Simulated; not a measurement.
The numbers below are computed, except where a source is named.
The radium ion Ra87+, 1 electrons, occupied as 1s1.

Level of theory: scalar-relativistic Kohn-Sham, SOGGA, spin-unpolarised, spherical densities, point nucleus; without spin polarisation the odd electron is poorly described (a radial shooting solver on a logarithmic mesh with Libxc functionals).

Energy parts (eV):
| part | energy |
|---|---|
| total | -119089.70 |
| kinetic | 155329.27 |
| electron-nucleus | -274614.25 |
| Hartree | 903.85 |
| exchange-correlation | -708.57 |

Orbitals (lengths in bohr, moments of r in powers of bohr; r(90%) holds 90 % of the orbital's charge):
orbital,occ.,eigenvalue (eV),<1/r>,<r^2>,<r>,r(90%)
1s,1,-118380.8,114.7,0.0002899,0.01441,0.0266
2s,0,-30293.78,28.44,0.003996,0.05807,0.0901
2p,0,-27499.06,24.28,0.003364,0.05260,0.0853

The highest occupied level is 1s at -118381 eV. For comparison, the ionisation energy in NIST's Atomic Spectra Database is 118930 eV (theoretical). In exact Kohn-Sham theory the highest level is minus the ionisation energy, but local and semilocal functionals leave it too shallow, through self-interaction and a potential that decays too fast; potentials with the right tail come closer. Summed over all electrons, <r^2> = 0.0002899 bohr^2, which gives a Langevin (diamagnetic) susceptibility term of -0.00023 x 10^-6 cm^3/mol. The density falls to 0.001 e/bohr^3 at r = 0.10 bohr.

Beside tabulated values, note that scalar-relativistic runs lack spin-orbit coupling.

The calculation behind this took 0.04 s of wall time on one thread (processor not recorded).
